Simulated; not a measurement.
Geometry (Å), basis def2-TZVP:
```xyz
2

C     -0.66379    -0.48440    -0.54006
I      0.66153     0.50993     0.56295
```

Output of a run of the program:

```
Functional definition: B3LYP
integrals: 0.02 GiB planned
591 factors; their error is unknown
mean field: 0.24 GiB planned
mean field evaluation 1: about -9129.8154 eV, gradient 3.3e1 eV
mean field evaluation 2: about -9111.1003 eV, gradient 6.1e1 eV
mean field evaluation 4: about -9135.8525 eV, gradient 3.6e0 eV
mean field evaluation 8: about -9136.1327 eV, gradient 4.2e-1 eV
mean field evaluation 16: about -9136.1330 eV, gradient 3.6e-5 eV
mean field -9136.13298792 eV, -335.7466946128 hartree, gradient 3.6e-5 eV, S^2 0.756196; 1 other end points of the search recorded, 0 dependent functions left out
the calculation of the forces begins
reference -9136.13316037 eV, -335.7467009501 hartree; 16, 15 occupied and 65, 66 virtual orbitals, 591 factors
relax step   1: F+E_penalty+E_count = -9136.19897979 eV  Δ(F+E_penalty+E_count) = +0.000e0 eV  max|allowed force component| = 5.673e-1 eV/Å  Δτ_max = 0.0000 Å  (41 SCF iters, accepted)
these checks for a lower state are left out or cut short: starts, cluster_reference, orbital_swaps, neighbouring_geometries, increment
integrals: 0.02 GiB planned
591 factors; their error is unknown
mean field: 0.24 GiB planned
mean field -9136.15239057 eV, -335.7474076469 hartree, gradient 1.5e-5 eV, S^2 0.756444; 0 other end points of the search recorded, 0 dependent functions left out
the calculation of the forces begins
reference -9136.15256305 eV, -335.7474139855 hartree; 16, 15 occupied and 65, 66 virtual orbitals, 591 factors
relax step   2: F+E_penalty+E_count = -9136.21829383 eV  Δ(F+E_penalty+E_count) = -1.931e-2 eV  max|allowed force component| = 8.803e-2 eV/Å  Δτ_max = 0.0201 Å  (40 SCF iters, accepted)
these checks for a lower state are left out or cut short: starts, cluster_reference, orbital_swaps, neighbouring_geometries, increment
integrals: 0.02 GiB planned
591 factors; their error is unknown
mean field: 0.24 GiB planned
mean field evaluation 32: about -9136.1527 eV, gradient 4.1e-1 eV
mean field -9136.15295005 eV, -335.7474282075 hartree, gradient 2.6e-5 eV, S^2 0.756499; 0 other end points of the search recorded, 0 dependent functions left out
the calculation of the forces begins
reference -9136.15312255 eV, -335.7474345467 hartree; 16, 15 occupied and 65, 66 virtual orbitals, 591 factors
relax step   3: F+E_penalty+E_count = -9136.21883447 eV  Δ(F+E_penalty+E_count) = -5.406e-4 eV  max|allowed force component| = 2.294e-3 eV/Å  Δτ_max = 0.0040 Å  (39 SCF iters, accepted)
these checks for a lower state are left out or cut short: starts, cluster_reference, orbital_swaps, neighbouring_geometries, increment
integrals: 0.02 GiB planned
591 factors; their error is unknown
mean field: 0.24 GiB planned
mean field -9136.15295095 eV, -335.7474282404 hartree, gradient 2.2e-5 eV, S^2 0.756500; 0 other end points of the search recorded, 0 dependent functions left out
the calculation of the forces begins
reference -9136.15312345 eV, -335.7474345796 hartree; 16, 15 occupied and 65, 66 virtual orbitals, 591 factors
relax step   4: F+E_penalty+E_count = -9136.21883485 eV  Δ(F+E_penalty+E_count) = -3.768e-7 eV  max|allowed force component| = 5.595e-6 eV/Å  Δτ_max = 0.0001 Å  (41 SCF iters, accepted)
integrals: 0.02 GiB planned
591 factors; their error is unknown
mean field: 0.24 GiB planned
mean field evaluation 64: about -9136.1530 eV, gradient 1.4e-3 eV
mean field -9136.15295095 eV, -335.7474282404 hartree, gradient 2.2e-5 eV, S^2 0.756500; 2 other end points of the search recorded, 0 dependent functions left out
the calculation of the forces begins
reference -9136.15312345 eV, -335.7474345796 hartree; 16, 15 occupied and 65, 66 virtual orbitals, 591 factors
Total energy: -9136.21900735 eV, -335.7498557684 hartree
Atom 0 at    -0.679893    -0.496478    -0.553458 Å, force    -0.000006    -0.000004    -0.000005 eV/Å
Atom 1 at     0.677630     0.522010     0.576354 Å, force     0.000006     0.000004     0.000005 eV/Å
Dipole moment:     0.242371     0.181840     0.201716 e Å
```

### Question
Write an input that produces this run.

### Answer
This is not unique; one that fits is 
Input:
```yaml
crystal:
  periodic: [false, false, false]
  atoms:
    - {symbol: C, position_ang: [-0.66379031, -0.48439699, -0.54005567]}
    - {symbol: I, position_ang: [0.66152726, 0.50992810, 0.56295202]}
basis:
  gaussian:
    orbitals: def2-TZVP
hamiltonian:
  xc: b3lyp
  dispersion: d3bj
magnetization: {spin_polarized: true, initial_magnetization: 1}
relax: {f_tol: 0.002, max_steps: 150}
```
